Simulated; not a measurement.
Consider the formal exchange of groups at a Ge–N bond: `[NH2][GeH2][NH2]` + `C#CC` → `CC#[C][GeH2][NH2]` + NH₃.

Isolated molecules relaxed with PBE0-D4/def2-TZVP; ΔE leaves out vibrations. CCSD(T)/CBS adds triple-zeta CCSD(T) − MP2 to the extrapolated MP2 energy (def2 sets, frozen cores). This one scheme is used for every species. DFT in def2-TZVPP. B3LYP here is the variant with VWN-RPA as its local correlation; programs differ in this. For Ge outer-core shells are correlated without core-valence functions, which leaves a few kJ/mol of doubt a bond. Scalar relativity is left out up to krypton. One conformer a species, not always the lowest.

```tsv
level	ΔE (kcal/mol)	difference from CCSD(T)/CBS
PBE-D4	-3.9	-0.6
r2SCAN	-3.3	0.0
PBE0	-3.5	-0.2
B3LYP	-2.7	0.6
HF/def2-TZVPP	-2.2	1.1
SCS-MP2/def2-TZVPP	-4.1	-0.8
CCSD(T)/def2-TZVPP	-4.1	-0.8
HF/def2-QZVPP	-2.0	1.3
HF/CBS(def2)	-1.9	1.4
MP2/CBS(def2)	-3.7	-0.4
CCSD(T)/CBS	-3.3	0
```

Largest T1 diagnostic among the species: 0.011.

In def2-TZVPP, CCSD(T) changes the Hartree–Fock value by −1.9 kcal/mol (the triples alone add −0.5 kcal/mol) and MP2 changes it by −2.4 kcal/mol.

CCSD(T)/CBS has its own doubt, a few kJ/mol and more with outer-core shells, so smaller differences from it don't rank the levels.

Wall times of runs on species here (4 to 12 atoms): PBE0-D4/def2-TZVPP single point (4 runs), 0.46 to 2.3 s each; PBE0-D4/def2-TZVP vibrational analysis (3 runs), 7.5 to 41 s each. They ran on 2 to 4 threads of various AMD EPYC, Arm Neoverse and Intel Xeon processors (where recorded). Some hosts were shared, and the program was a development build.
